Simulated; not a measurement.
The numbers below are computed, except where a source is named.
All-electron atom: H I in 1s1. Level of theory: scalar-relativistic Kohn-Sham, r2SCAN, spin-unpolarised, spherical densities, finite nucleus; meta-GGA in the generalised Kohn-Sham scheme; Gaussian nuclear charge, rms radius 0.8783 fm; without spin polarisation the odd electron is poorly described (a radial shooting solver on a logarithmic mesh with Libxc functionals).

Radial electron density D(r) = 4 pi r^2 rho(r):

```
   r/bohr * D(r) (the largest magnitude, 0.494, reaches the edge; | marks zero)
  0.05453 |*
  0.06348 |*
  0.07391 | *
  0.08673 |  *
    0.101 |  *
   0.1175 |   *
   0.1368 |     *
   0.1606 |      *
   0.1869 |         *
   0.2176 |           *
   0.2554 |               *
   0.2973 |                  *
   0.3461 |                       *
   0.4062 |                            *
   0.4729 |                                 *
   0.5505 |                                       *
   0.6408 |                                            *
    0.752 |                                                 *
   0.8755 |                                                     *
    1.019 |                                                      *
    1.196 |                                                     *
    1.392 |                                                 *
    1.621 |                                            *
    1.902 |                                    *
    2.215 |                           *
    2.578 |                   *
    3.001 |            *
    3.522 |      *
      4.1 |  *
    4.773 |*
    5.601 *
    6.521 *
```

D(r) has 1 maximum, at r = 1.04 bohr.

Time and hardware: the run behind this took 0.06 s of wall time on one thread (processor not recorded).
